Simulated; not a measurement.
`CC[Se][SiH3]` + `CC(=N)O` → `C/N=C(\C)O` + `C[Se][SiH3]`  (substitution at a C–C bond)

Computed with an electronic-structure code on PBE0-D4/def2-TZVP structures; ΔE is electronic, products minus reactants. CCSD(T)/CBS is the MP2 limit (def2-TZVPP, def2-QZVPP) plus CCSD(T) − MP2 in def2-TZVPP, frozen cores. DFT in def2-TZVPP. For Se outer-core shells are correlated without core-valence functions, which leaves a few kJ/mol of doubt a bond. Scalar relativity is left out up to krypton. Each species was taken in one conformer, which may not be the lowest.

`CC[Se][SiH3]`:

```xyz
12

C    -0.886   -1.731    0.962
C    -0.466   -0.623    0.023
Se    0.812    0.572    0.933
Si    1.144    1.981   -0.809
H    -0.028   -2.328    1.280
H    -1.595   -2.398    0.464
H    -1.370   -1.332    1.856
H    -1.319   -0.020   -0.288
H     0.027   -1.020   -0.865
H     2.113    3.006   -0.347
H     1.694    1.258   -1.986
H    -0.126    2.635   -1.222
```

`CC(=N)O`:

```xyz
9

C    -0.359    0.849   -0.486
C     0.146   -0.339    0.263
N     0.574   -1.441   -0.184
O     0.109   -0.134    1.592
H    -1.387    1.066   -0.186
H     0.242    1.726   -0.237
H    -0.325    0.681   -1.561
H     0.549   -1.464   -1.197
H     0.450   -0.944    1.996
```

`C/N=C(\C)O`:

```xyz
12

C     0.413   -0.999   -1.249
N     0.185   -1.102    0.171
C    -0.130   -0.063    0.811
C    -0.308    1.323    0.283
O    -0.346   -0.147    2.139
H     0.679   -1.981   -1.643
H    -0.476   -0.654   -1.792
H     1.234   -0.312   -1.493
H     0.619    1.669   -0.182
H    -0.588    2.010    1.078
H    -1.079    1.333   -0.491
H    -0.204   -1.076    2.367
```

`C[Se][SiH3]`:

```xyz
9

C    -1.565   -0.310   -0.161
Se   -0.252   -0.661    1.249
Si    1.519    0.282    0.196
H    -1.668    0.761   -0.322
H    -2.510   -0.718    0.191
H    -1.273   -0.810   -1.082
H     2.679    0.134    1.110
H     1.271    1.721   -0.085
H     1.799   -0.400   -1.096
```

| level | ΔE (kJ/mol) | difference from CCSD(T)/CBS |
| --- | --- | --- |
| LDA (SPW92) | 28.0 | -8.6 |
| PBE-D4 | 30.4 | -6.2 |
| BLYP-D4 | 29.0 | -7.6 |
| PBE0-D4 | 33.0 | -3.6 |
| r2SCAN0-D4 | 34.4 | -2.2 |
| BHLYP-D4 | 33.9 | -2.7 |
| CAM-B3LYP-D4 | 30.9 | -5.7 |
| B2PLYP | 33.1 | -3.5 |
| BLYP | 29.1 | -7.5 |
| LC-ωPBE | 32.6 | -4.0 |
| RPA@PBE/def2-TZVPP | 34.3 | -2.3 |
| CCSD(T)/def2-SVP | 31.8 | -4.8 |
| MP2/def2-TZVPP | 36.7 | 0.1 |
| CCSD(T)/def2-TZVPP | 35.5 | -1.1 |
| HF/def2-QZVPP | 36.6 | 0.0 |
| SCS-MP2/def2-QZVPP | 36.2 | -0.4 |
| CCSD(T)/CBS | 36.6 | 0 |

Largest T1 diagnostic among the species: 0.013.

Leaving LDA and LC-ωPBE aside and taking each functional with its dispersion term where it has one, the values, not all of them listed here, spread over 6.5 kJ/mol, from BLYP-D4 to PBE-QIDH. From BLYP to BHLYP (50 % exact exchange), in def2-TZVPP and without D4, ΔE moves by +4.1 kJ/mol.

CCSD(T)/CBS has its own doubt, a few kJ/mol and more with outer-core shells, so smaller differences from it don't rank the levels.

Wall times of runs on species here (9 to 12 atoms): BLYP-D4/def2-TZVPP single point (4 runs), 1.4 to 4.4 s each; PBE-D4/def2-TZVPP single point (4 runs), 1.6 to 5.5 s each; CAM-B3LYP-D4/def2-TZVPP single point (4 runs), 2.1 to 7.5 s each; r2SCAN0-D4/def2-TZVPP single point (4 runs), 2.5 to 11 s each; PBE0-D4/def2-TZVP relaxation (4 runs), 16 to 36 s each; PBE0-D4/def2-TZVP vibrational analysis (4 runs), 94 s to 4 min each. They ran on 2 to 4 threads of Arm Neoverse V1 or Intel Xeon Platinum 8488C (where recorded). Some hosts were shared with other jobs. The program was a development build.
